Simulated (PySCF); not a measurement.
Method: PBE0-D3(BJ)/def2-TZVP // PBE0-D3(BJ)/def2-SVP in PySCF. All species are isolated molecules in the gas phase. Delta-SCF ions had no search for a lower state. Excitations are Tamm–Dancoff values on a coarser integration grid. The basis has no diffuse functions, so Rydberg states are missing or too high.

Reference species (SMILES): `c1ccc2[se]ccc2c1` (neutral, multiplicity 1).

| Property | Result |
|---|---|
| brightest of the four lowest singlets (TDA) | 4.61 eV |
| adiabatic ionisation energy (no zero-point term) | 7.86 eV |
| LUMO | -0.91 eV |
| vertical ionisation energy (Delta-SCF) | 7.92 eV |

Changed species: `c1c2c(C=CC2(C)C)ccc1` (E = C(C)(C); the reference has E = [Se]).

### Question
Predict the effect on the brightest of the four lowest singlets (TDA), adiabatic ionisation energy (no zero-point term), LUMO and vertical ionisation energy (Delta-SCF).

### Answer
the brightest of the four lowest singlets (TDA) rises by 1.39 eV, to 6.00 eV; the adiabatic ionisation energy (no zero-point term) drops by 0.14 eV, to 7.72 eV; the LUMO rises by 0.14 eV, to -0.77 eV; the vertical ionisation energy (Delta-SCF) decreases by 0.05 eV, to 7.87 eV.
